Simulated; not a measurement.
**Nudged elastic band run: CH₁₀AlNSi**

Input file:

```yaml
crystal:
  periodic: [false, false, false]
  atoms:
    - { symbol: Al, position_ang: [-1.6904, 1.026717, 0.237587] }
    - { symbol: "N", position_ang: [-0.958594, 0.02418, 1.502734] }
    - { symbol: C, position_ang: [-0.779827, -1.412682, 1.550412] }
    - { symbol: H, position_ang: [-2.305543, 0.297677, -1.022597] }
    - { symbol: H, position_ang: [-1.708275, 2.589567, 0.467873] }
    - { symbol: H, position_ang: [1.177537, 0.428693, -0.734624] }
    - { symbol: Si, position_ang: [2.041442, 0.491079, -1.946091] }
    - { symbol: H, position_ang: [-0.557101, 0.48115, 2.317327] }
    - { symbol: H, position_ang: [-1.252404, -1.871023, 2.437001] }
    - { symbol: H, position_ang: [0.285474, -1.709592, 1.558322] }
    - { symbol: H, position_ang: [-1.235973, -1.881921, 0.665366] }
    - { symbol: H, position_ang: [3.458886, 0.648969, -1.524334] }
    - { symbol: H, position_ang: [1.63782, 1.65243, -2.782733] }
    - { symbol: H, position_ang: [1.887057, -0.765242, -2.726145] }
basis:
  gaussian: { orbitals: def2-SVP }
hamiltonian:
  xc: cam_b3lyp
neb:
  order_check: false
  images: 7
  f_tol: 0.03
  max_iterations: 60
  final_atoms:
    - { symbol: Al, position_ang: [-0.79385824, 1.10981991, -0.44195462] }
    - { symbol: "N", position_ang: [-0.32720239, 0.08406201, 1.28822594] }
    - { symbol: C, position_ang: [-0.33976356, -1.38693193, 1.1995003] }
    - { symbol: H, position_ang: [-2.20622765, 0.44018311, -0.77722034] }
    - { symbol: H, position_ang: [-0.79443507, 2.59355376, 0.15506984] }
    - { symbol: H, position_ang: [0.58838778, 0.41382413, 1.60548343] }
    - { symbol: Si, position_ang: [1.12052316, 0.51852817, -1.88263717] }
    - { symbol: H, position_ang: [-0.99279101, 0.40207758, 1.99714337] }
    - { symbol: H, position_ang: [-1.33692847, -1.71522962, 0.87800578] }
    - { symbol: H, position_ang: [-0.09104235, -1.86377495, 2.15918124] }
    - { symbol: H, position_ang: [0.38399109, -1.71012458, 0.43928682] }
    - { symbol: H, position_ang: [2.43108404, 0.81064711, -1.2065835] }
    - { symbol: H, position_ang: [1.16724487, 1.2451621, -3.18912056] }
    - { symbol: H, position_ang: [1.1911168, -0.9417948, -2.22428252] }
  initial_path:
    images:
      - { positions_ang: [[-1.6904, 1.026717, 0.237587], [-0.958594, 0.02418, 1.502734], [-0.779827, -1.412682, 1.550412], [-2.305543, 0.297677, -1.022597], [-1.708275, 2.589567, 0.467873], [1.177537, 0.428693, -0.734624], [2.041442, 0.491079, -1.946091], [-0.557101, 0.48115, 2.317327], [-1.252404, -1.871023, 2.437001], [0.285474, -1.709592, 1.558322], [-1.235973, -1.881921, 0.665366], [3.458886, 0.648969, -1.524334], [1.63782, 1.65243, -2.782733], [1.887057, -0.765242, -2.726145]] }
      - { positions_ang: [[-1.55035026, 1.04898114, 0.05464763], [-0.78429181, 0.0097874, 1.43169821], [-0.71385131, -1.42142377, 1.51812686], [-2.29519238, 0.30717521, -1.07304316], [-1.64977122, 2.59383904, 0.29708835], [1.00726908, 0.37737324, -0.51694617], [1.86424269, 0.51778464, -1.83499378], [-0.37931928, 0.45665037, 2.24939868], [-1.24317075, -1.80396909, 2.38924744], [0.3149282, -1.7825864, 1.5784386], [-1.1677588, -1.87388533, 0.62699741], [3.26958444, 0.61604928, -1.3809169], [1.59130634, 1.67241041, -2.69672494], [1.73647408, -0.71818414, -2.64292025]] }
      - { positions_ang: [[-1.41030052, 1.07124527, -0.12829174], [-0.60998962, -0.0046052, 1.36066243], [-0.64787562, -1.43016554, 1.48584173], [-2.28484175, 0.31667341, -1.12348932], [-1.59126744, 2.59811109, 0.12630369], [0.83700115, 0.32605348, -0.29926833], [1.68704339, 0.54449028, -1.72389655], [-0.20153756, 0.43215075, 2.18147037], [-1.23393751, -1.73691518, 2.34149389], [0.34438239, -1.85558079, 1.5985552], [-1.09954461, -1.86584965, 0.58862882], [3.08028287, 0.58312957, -1.2374998], [1.54479267, 1.69239081, -2.61071688], [1.58589115, -0.67112628, -2.5596955]] }
      - { positions_ang: [[-1.27025078, 1.09350941, -0.31123112], [-0.43568744, -0.0189978, 1.28962664], [-0.58189993, -1.43890731, 1.45355659], [-2.27449113, 0.32617162, -1.17393548], [-1.53276366, 2.60238313, -0.04448096], [0.66673323, 0.27473372, -0.0815905], [1.50984408, 0.57119592, -1.61279933], [-0.02375584, 0.40765112, 2.11354205], [-1.22470426, -1.66986128, 2.29374033], [0.37383659, -1.92857519, 1.6186718], [-1.03133041, -1.85781398, 0.55026024], [2.89098131, 0.55020985, -1.0940827], [1.49827901, 1.71237122, -2.52470882], [1.43530823, -0.62406842, -2.47647075]] }
      - { positions_ang: [[-1.13020103, 1.11577354, -0.49417049], [-0.26138525, -0.0333904, 1.21859085], [-0.51592424, -1.44764908, 1.42127146], [-2.2641405, 0.33566982, -1.22438164], [-1.47425988, 2.60665517, -0.21526561], [0.49646531, 0.22341396, 0.13608733], [1.33264477, 0.59790156, -1.50170211], [0.15402587, 0.38315149, 2.04561374], [-1.21547102, -1.60280737, 2.24598677], [0.40329078, -2.00156959, 1.6387884], [-0.96311621, -1.84977831, 0.51189165], [2.70167974, 0.51729013, -0.9506656], [1.45176535, 1.73235162, -2.43870076], [1.28472531, -0.57701056, -2.393246]] }
      - { positions_ang: [[-1.04611534, 1.11428513, -0.48111652], [-0.27783953, -0.0040273, 1.23599962], [-0.47188407, -1.43246979, 1.36582867], [-2.24966229, 0.36179814, -1.11259131], [-1.30430368, 2.60337982, -0.12268175], [0.51944593, 0.2710165, 0.50343636], [1.27961437, 0.57805821, -1.59693587], [-0.13267835, 0.38788302, 2.03349614], [-1.24583538, -1.63091293, 1.90399152], [0.2797075, -1.96712093, 1.76888661], [-0.62633939, -1.81486488, 0.49374044], [2.63403082, 0.59062938, -1.01464507], [1.38063523, 1.61055424, -2.62630571], [1.26132318, -0.66820662, -2.35100513]] }
      - { positions_ang: [[-0.96202964, 1.11279672, -0.46806255], [-0.29429382, 0.02533581, 1.2534084], [-0.4278439, -1.4172905, 1.31038588], [-2.23518408, 0.38792647, -1.00080099], [-1.13434747, 2.60010447, -0.03009789], [0.54242654, 0.31861904, 0.87078538], [1.22658397, 0.55821487, -1.69216964], [-0.41938257, 0.39261454, 2.02137855], [-1.27619974, -1.6590185, 1.56199628], [0.15612422, -1.93267227, 1.89898482], [-0.28956256, -1.77995144, 0.47558923], [2.56638189, 0.66396862, -1.07862455], [1.30950511, 1.48875686, -2.81391066], [1.23792105, -0.75940268, -2.30876426]] }
      - { positions_ang: [[-0.87794394, 1.11130832, -0.45500859], [-0.3107481, 0.05469891, 1.27081717], [-0.38380373, -1.40211121, 1.25494309], [-2.22070586, 0.41405479, -0.88901066], [-0.96439127, 2.59682911, 0.06248597], [0.56540716, 0.36622159, 1.2381344], [1.17355356, 0.53837152, -1.78740341], [-0.70608679, 0.39734606, 2.00926096], [-1.30656411, -1.68712406, 1.22000103], [0.03254094, -1.89822361, 2.02908303], [0.04721426, -1.74503801, 0.45743803], [2.49873296, 0.73730787, -1.14260402], [1.23837499, 1.36695948, -3.00151561], [1.21451893, -0.85059874, -2.26652339]] }
      - { positions_ang: [[-0.79385824, 1.10981991, -0.44195462], [-0.32720239, 0.08406201, 1.28822594], [-0.33976356, -1.38693193, 1.1995003], [-2.20622765, 0.44018311, -0.77722034], [-0.79443507, 2.59355376, 0.15506984], [0.58838778, 0.41382413, 1.60548343], [1.12052316, 0.51852817, -1.88263717], [-0.99279101, 0.40207758, 1.99714337], [-1.33692847, -1.71522962, 0.87800578], [-0.09104235, -1.86377495, 2.15918124], [0.38399109, -1.71012458, 0.43928682], [2.43108404, 0.81064711, -1.2065835], [1.16724487, 1.2451621, -3.18912056], [1.1911168, -0.9417948, -2.22428252]] }
```

Launched with:

```bash
$ dft run input.yaml --threads 4 --pin off --max-ram 5120MiB --backend cpu --events-out ev --progress --plain --runs-dir out
```

Output, in part (warnings, iteration lines, the closing report on the highest movable image, with atoms numbered from 0):

```
NEB end point (image 0): max|allowed force component| = 2.223e-2 eV/Å (the criterion of neb.relax_end_points is 1.000e-2)
NEB end point (image 8): max|allowed force component| = 2.880e-2 eV/Å (the criterion of neb.relax_end_points is 1.000e-2)
NEB iter   1: max|band force component| = 1.064e1 eV/Å  barrier→ = 2.9432 eV  barrier← = 3.3842 eV  Δτ_max = 0.2000 Å  (220 SCF iters)
NEB iter   2: max|band force component| = 2.430e0 eV/Å  barrier→ = 1.1028 eV  barrier← = 1.5438 eV  Δτ_max = 0.2000 Å  (197 SCF iters)
NEB iter   3: max|band force component| = 2.543e0 eV/Å  barrier→ = 0.9514 eV  barrier← = 1.3924 eV  Δτ_max = 0.1000 Å  (192 SCF iters)
NEB iter   4: max|band force component| = 1.351e0 eV/Å  barrier→ = 0.8091 eV  barrier← = 1.2501 eV  CI = image 3  Δτ_max = 0.1980 Å  (172 SCF iters)
NEB iter   5: max|band force component| = 7.107e-1 eV/Å  barrier→ = 1.2204 eV  barrier← = 1.6614 eV  CI = image 3  Δτ_max = 0.1951 Å  (182 SCF iters)
NEB iter   6: max|band force component| = 1.142e0 eV/Å  barrier→ = 1.3396 eV  barrier← = 1.7805 eV  CI = image 3  Δτ_max = 0.0921 Å  (176 SCF iters)
NEB iter   7: max|band force component| = 2.240e-1 eV/Å  barrier→ = 1.3399 eV  barrier← = 1.7809 eV  CI = image 3  Δτ_max = 0.0942 Å  (174 SCF iters)
NEB iter   8: max|band force component| = 8.403e-2 eV/Å  barrier→ = 1.3347 eV  barrier← = 1.7756 eV  CI = image 3  Δτ_max = 0.0998 Å  (167 SCF iters)
NEB iter   9: max|band force component| = 7.924e-2 eV/Å  barrier→ = 1.3315 eV  barrier← = 1.7725 eV  CI = image 3  Δτ_max = 0.1001 Å  (166 SCF iters)
NEB iter  10: max|band force component| = 1.251e-1 eV/Å  barrier→ = 1.3270 eV  barrier← = 1.7680 eV  CI = image 3  Δτ_max = 0.0501 Å  (161 SCF iters)
NEB iter  11: max|band force component| = 1.028e-1 eV/Å  barrier→ = 1.3242 eV  barrier← = 1.7652 eV  CI = image 3  Δτ_max = 0.0500 Å  (168 SCF iters)
NEB iter  12: max|band force component| = 8.686e-2 eV/Å  barrier→ = 1.3217 eV  barrier← = 1.7627 eV  CI = image 3  Δτ_max = 0.0999 Å  (166 SCF iters)
NEB iter  13: max|band force component| = 4.560e-2 eV/Å  barrier→ = 1.3175 eV  barrier← = 1.7585 eV  CI = image 3  Δτ_max = 0.0998 Å  (166 SCF iters)
NEB iter  14: max|band force component| = 4.984e-2 eV/Å  barrier→ = 1.3146 eV  barrier← = 1.7556 eV  CI = image 3  Δτ_max = 0.0500 Å  (164 SCF iters)
NEB iter  15: max|band force component| = 6.021e-2 eV/Å  barrier→ = 1.3135 eV  barrier← = 1.7544 eV  CI = image 3  Δτ_max = 0.0250 Å  (168 SCF iters)
NEB iter  16: max|band force component| = 5.273e-2 eV/Å  barrier→ = 1.3129 eV  barrier← = 1.7539 eV  CI = image 3  Δτ_max = 0.0500 Å  (156 SCF iters)
NEB iter  17: max|band force component| = 3.382e-2 eV/Å  barrier→ = 1.3123 eV  barrier← = 1.7533 eV  CI = image 3  Δτ_max = 0.0499 Å  (170 SCF iters)
NEB iter  18: max|band force component| = 2.444e-2 eV/Å  barrier→ = 1.3121 eV  barrier← = 1.7531 eV  CI = image 3  Δτ_max = 0.0000 Å  (339 SCF iters)
Total energy: -17155.28624978 eV, -630.4451414089 hartree
Atom 0 at    -0.976062     1.049208    -0.219011 Å, force    -0.006154     0.004133    -0.011094 eV/Å
Atom 1 at    -0.287454    -0.051908     1.158506 Å, force     0.007387    -0.000990     0.015469 eV/Å
Atom 2 at    -0.653210    -1.440517     1.388669 Å, force    -0.000342     0.003967    -0.002924 eV/Å
Atom 3 at    -2.046372     0.356530    -1.151954 Å, force     0.000619     0.001067     0.001812 eV/Å
Atom 4 at    -0.871363     2.595835     0.084342 Å, force     0.000804    -0.000219    -0.000641 eV/Å
Atom 5 at     0.600117     0.140081     0.039339 Å, force     0.001489    -0.000403    -0.000091 eV/Å
Atom 6 at     1.360416     0.563610    -1.574452 Å, force    -0.005386    -0.001093    -0.000893 eV/Å
Atom 7 at     0.078986     0.402300     1.993906 Å, force    -0.002217    -0.003911     0.000529 eV/Å
Atom 8 at    -1.586549    -1.546681     1.968761 Å, force     0.000336    -0.001473     0.000203 eV/Å
Atom 9 at     0.139418    -1.992488     1.918726 Å, force     0.000607    -0.001098    -0.001087 eV/Å
Atom 10 at    -0.815348    -1.945259     0.423002 Å, force    -0.000767     0.000522    -0.000894 eV/Å
Atom 11 at     2.668875     1.165496    -1.183095 Å, force    -0.000738     0.000604     0.000526 eV/Å
Atom 12 at     0.766443     1.457222    -2.620684 Å, force     0.002236    -0.001867    -0.000692 eV/Å
Atom 13 at     1.622201    -0.753426    -2.225958 Å, force     0.002126     0.000761    -0.000223 eV/Å
Dipole moment:    -0.031325    -0.280440     0.555837 e Å
```

The run converged. A structure lower than the first end lies on the path between it and the top, so the climb from that side starts below the end, which may itself be a saddle point or a shallow side well. Neighbouring images differ by up to 1.3 eV, so the band resolves the path poorly. A vibrational analysis at the climbing image gives one clearly imaginary mode, 1424i cm⁻¹: a first-order saddle point. The orbitals stay closed-shell, which can raise the energy where a bond breaks towards radicals; this wasn't checked here.

Final band (atoms are numbered from 1 in the order of the input):

| image | path coordinate (Å) | energy (kcal/mol) | H6–Si7 (Å) | Al1–Si7 (Å) | N2–H6 (Å) |
| --- | --- | --- | --- | --- | --- |
| 0 | 0.00 | 0.0 | 1.49 | 4.36 | 3.12 |
| 1 | 1.78 | -0.3 | 1.49 | 4.19 | 3.64 |
| 2 | 3.56 | 0.0 | 1.49 | 3.50 | 2.84 |
| 3 | 5.34 | 30.3 | 1.83 | 2.74 | 1.44 |
| 4 | 6.10 | 1.2 | 2.46 | 2.51 | 1.03 |
| 5 | 6.86 | -8.4 | 2.96 | 2.47 | 1.02 |
| 6 | 7.62 | -9.4 | 3.21 | 2.47 | 1.02 |
| 7 | 8.38 | -9.9 | 3.37 | 2.47 | 1.02 |
| 8 | 9.14 | -10.2 | 3.53 | 2.47 | 1.02 |

Run time: 6.2 min on 4 threads of Arm Neoverse N1 (shared host), peak memory 0.32 GiB.
